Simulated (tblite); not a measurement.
Compound: C8H20GaO4 (charge -1).
Geometry (GFN2-xTB, Å), atoms numbered from 1 in this order:
```
atom  x, y, z in Å
C1     1.3606    1.5582   -2.2901
C2    -0.1635    1.4995   -2.1959
O3    -0.6277    0.3663   -1.5473
Ga4   -0.2706   -0.2248    0.1697
O5     0.6585    1.1038    1.0697
C6     0.2784    1.8765    2.1575
C7    -1.0933    2.5230    1.9839
O8     0.6972   -1.7848    0.0335
C9     1.9873   -1.9746   -0.4409
C10    3.0486   -1.3187    0.4415
O11   -1.8133   -0.6826    1.0515
C12   -2.4868   -1.8882    0.8754
C13   -2.8425   -2.1656   -0.5813
H14    1.7568    1.5520   -1.2771
H15    1.7329    0.6806   -2.8148
H16    1.6854    2.4589   -2.8126
H17   -0.5124    2.4194   -1.6977
H18   -0.5938    1.4933   -3.2166
H19    0.2678    1.2787    3.0839
H20    1.0451    2.6672    2.2812
H21   -1.0859    3.1715    1.1097
H22   -1.8152    1.7261    1.8180
H23   -1.3668    3.1035    2.8661
H24    2.0995   -1.5877   -1.4671
H25    2.1671   -3.0668   -0.4770
H26    3.0036   -1.7381    1.4444
H27    4.0465   -1.4678    0.0278
H28    2.8256   -0.2564    0.5070
H29   -3.4117   -1.8349    1.4821
H30   -1.8866   -2.7308    1.2525
H31   -3.3356   -3.1329   -0.6878
H32   -3.4900   -1.3790   -0.9623
H33   -1.9159   -2.1494   -1.1511
```

Computed values, GFN2-xTB/tblite, gas phase, harmonic and unscaled. Against measured fundamentals such values can be off by several per cent, at times by over 20. One conformer, not necessarily the lowest. The optimisation stopped once no atom felt more than 0.01 eV/Å.

Lowest wavenumbers of the output (negative numbers stand for imaginary wavenumbers):
```
mode    cm-1
  1     -24.7
  2       5.2
  3      33.5
  4      40.4
  5      43.9
  6      50.3
  7      57.4
  8      62.1
  9      66.1
 10      73.7
```

Task: Is this structure a minimum?

Result: Not by this Hessian. 1 mode is imaginary beyond 20i (25i cm⁻¹), so at this level the point lies at or near a first-order saddle. The curvature is small, so loose convergence or finite differences may be the whole cause.

Task: Which atoms move in the imaginary mode?

Result: 25i: O3 (oxygen bonded to C and Ga) 22 %, C7 (methyl carbon) 10 %, O8 (oxygen bonded to C and Ga) 10 %. These are shares of the mass-weighted motion.

Task: What is the remedy?

Result: Step along that mode in both directions, optimise again with tighter thresholds and repeat the frequencies. The zero-point energy of this point (169.4 kcal/mol) counts the 92 real modes alone, and thermal corrections from it aren't those of a minimum.

Time and hardware: the GFN2-xTB harmonic vibrations run behind this (33 atoms in its input) took 2.7 s (wall time) on 2 threads of AMD EPYC 9R45, with a peak memory of 0.19 GiB. The host was shared with other jobs, which can slow a run.
